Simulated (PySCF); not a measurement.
A GIAO shielding run with PySCF (density fitting, non-relativistic, gas phase) on SMILES O(CC=C)[Si@H](Cl)CCl, C4H8Cl2OSi:

```
$ OMP_NUM_THREADS=1 python probes_run.py task.json out

{"job": {"kind": "nmr", "xc": "PBE0", "basis": "pcSseg-1"}, "charge": 0, "multiplicity": 1}
C      2.952721     0.317241    -0.646653
C      2.040739    -0.613193    -0.442748
C      0.838911    -0.435991     0.432154
O     -0.284168    -1.019245    -0.194117
Si    -1.861474    -0.727321    -0.107279
Cl    -2.605710    -1.964133    -1.486886
C     -2.282273     1.077031    -0.600899
Cl    -1.674825     2.208816     0.646109
H      2.884873     1.287885    -0.183717
H      3.810449     0.142696    -1.272262
H      2.106606    -1.583038    -0.915124
H      0.995554    -0.952877     1.388751
H      0.656717     0.622505     0.636195
H     -2.422027    -0.986328     1.213791
H     -3.351299     1.258386    -0.683582
H     -1.812394     1.376510    -1.537042
```

Hardware: 1 thread of an Arm Neoverse N1, shared host. The job also computes population analyses, field gradients.

(1) How large is the calculation?

(2) How long does it take, and how much memory does it need?

Answers

(1) 88 electrons, 197 basis functions and 1092 auxiliary functions.

(2) 61 s of wall time, with 14 SCF cycles and 5 response iterations; peak memory 0.87 GiB. Times on a shared host scatter by some tens of per cent.
